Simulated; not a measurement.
Program: an electronic-structure code.

input.yaml

```yaml
crystal:
  lattice:
    - [5.048742, 0.0, 0.0]
    - [0.0, 5.048742, 0.0]
    - [0.0, 0.0, 16.1647]
  atoms:
    - { symbol: H, position: [0.4277868, 0.0, 0.0618632] }
    - { symbol: H, position: [0.0722132, 0.0, 0.0618632] }
    - { symbol: H, position: [0.9277868, 0.0, 0.0618632] }
    - { symbol: H, position: [0.5722132, 0.0, 0.0618632] }
    - { symbol: H, position: [0.4277868, 0.5, 0.0618632] }
    - { symbol: H, position: [0.0722132, 0.5, 0.0618632] }
    - { symbol: H, position: [0.9277868, 0.5, 0.0618632] }
    - { symbol: H, position: [0.5722132, 0.5, 0.0618632] }
    - { symbol: C, position: [0.25, 0.0, 0.1011278] }
    - { symbol: C, position: [0.75, 0.0, 0.1011278] }
    - { symbol: C, position: [0.25, 0.5, 0.1011278] }
    - { symbol: C, position: [0.75, 0.5, 0.1011278] }
    - { symbol: C, position: [0.25, 0.25, 0.1563407] }
    - { symbol: C, position: [0.75, 0.25, 0.1563407] }
    - { symbol: C, position: [0.25, 0.75, 0.1563407] }
    - { symbol: C, position: [0.75, 0.75, 0.1563407] }
    - { symbol: C, position: [0.00282304, 0.25003723, 0.20661291] }
    - { symbol: C, position: [0.49717858, 0.25003804, 0.20661379] }
    - { symbol: C, position: [-0.00045586, 0.75013403, 0.21721821] }
    - { symbol: C, position: [0.50044886, 0.75013473, 0.21721934] }
    - { symbol: C, position: [-0.00063617, 0.01542358, 0.2694022] }
    - { symbol: C, position: [0.50060447, 0.01541764, 0.26940719] }
    - { symbol: C, position: [0.00041787, 0.48546995, 0.26937399] }
    - { symbol: C, position: [0.49958464, 0.48548388, 0.26937133] }
    - { symbol: C, position: [0.24997672, 0.10247451, 0.31493159] }
    - { symbol: C, position: [0.74998118, 0.1130657, 0.31095502] }
    - { symbol: C, position: [0.25000857, 0.40429518, 0.31466908] }
    - { symbol: C, position: [0.74999233, 0.38763718, 0.31032102] }
    - { symbol: Cl, position: [0.24863936, 0.79858181, 0.50854534] }
    - { symbol: Cl, position: [0.2497918, 1.19823141, 0.42252515] }
basis:
  ecutwfc: 420.0
kpoints:
  mp_grid: { grid: [2, 2, 1] }
hamiltonian:
  xc: pbe
  pseudopotentials: { kind: paw, paw: { folder: soft_1 } }
scf:
  occupations: { method: gaussian, width: 0.02 }
  lower_state_search: "off"
  max_iter: 69
neb:
  images: 7
  f_tol: 0.03
  initial_path: idpp
  max_iterations: 8
  optimiser: cg
  constraints: [{ sites: [0, 1, 2, 3, 4, 5, 6, 7, 8, 9, 10, 11, 12, 13, 14, 15] }]
  final_atoms:
    - { symbol: H, position: [0.42778688, 0.0, 0.0618632] }
    - { symbol: H, position: [0.07221316, 0.0, 0.0618632] }
    - { symbol: H, position: [0.92778692, 0.0, 0.0618632] }
    - { symbol: H, position: [0.5722132, 0.0, 0.0618632] }
    - { symbol: H, position: [0.42778688, 0.50000004, 0.0618632] }
    - { symbol: H, position: [0.07221316, 0.50000004, 0.0618632] }
    - { symbol: H, position: [0.92778692, 0.50000004, 0.0618632] }
    - { symbol: H, position: [0.5722132, 0.50000004, 0.0618632] }
    - { symbol: C, position: [0.25000002, 0.0, 0.10112777] }
    - { symbol: C, position: [0.75000006, 0.0, 0.10112777] }
    - { symbol: C, position: [0.25000002, 0.50000004, 0.10112777] }
    - { symbol: C, position: [0.75000006, 0.50000004, 0.10112777] }
    - { symbol: C, position: [0.25000002, 0.25000002, 0.15634067] }
    - { symbol: C, position: [0.75000006, 0.25000002, 0.15634067] }
    - { symbol: C, position: [0.25000002, 0.75000006, 0.15634067] }
    - { symbol: C, position: [0.75000006, 0.75000006, 0.15634067] }
    - { symbol: C, position: [-0.00571636, 0.24693481, 0.20706165] }
    - { symbol: C, position: [0.50571528, 0.2529827, 0.20706937] }
    - { symbol: C, position: [-0.00035335, 0.74789707, 0.21687597] }
    - { symbol: C, position: [0.50034047, 0.75202907, 0.21686741] }
    - { symbol: C, position: [-0.00410904, 0.01143286, 0.27093367] }
    - { symbol: C, position: [0.49990482, 0.01941784, 0.26712068] }
    - { symbol: C, position: [-3.342e-05, 0.48043233, 0.26710767] }
    - { symbol: C, position: [0.50400637, 0.48843458, 0.2709255] }
    - { symbol: C, position: [0.24937704, 0.11284904, 0.30950672] }
    - { symbol: C, position: [0.73965769, 0.08915244, 0.32034687] }
    - { symbol: C, position: [0.25045914, 0.38700884, 0.30948529] }
    - { symbol: C, position: [0.76018726, 0.41067878, 0.32034593] }
    - { symbol: Cl, position: [0.85363939, 0.50117663, 0.42344921] }
    - { symbol: Cl, position: [0.64655569, -0.00156187, 0.42341328] }
  order_check: true
```

Launched with:

```bash
$ dft run input.yaml --threads 1 --pin off --max-ram 3072MiB --backend cpu --events-out ev --progress --plain --runs-dir out
```

**Question.** Does this input run?

**Answer.** The program refused the input.

```
Error: YAML parse error: error: line 53 column 14: unknown variant `cg`, expected one of quadratic_models, fire, lbfgs
  --> <input>:53:14
   |
51 |   initial_path: idpp
52 |   max_iterations: 8
53 |   optimiser: cg
   |              ^ unknown variant `cg`, expected one of quadratic_models, fire, lbfgs
54 |   constraints: [{ sites: [0, 1, 2, 3, 4, 5, 6, 7, 8, 9, 10, 11, 12, 13, 14, 15…
55 |   final_atoms:
```

Timing: the PBE path search behind this (30 atoms in its input) lasted 0.02 s of wall time on one thread of Arm Neoverse V1. The host was shared, and the program was a development build.
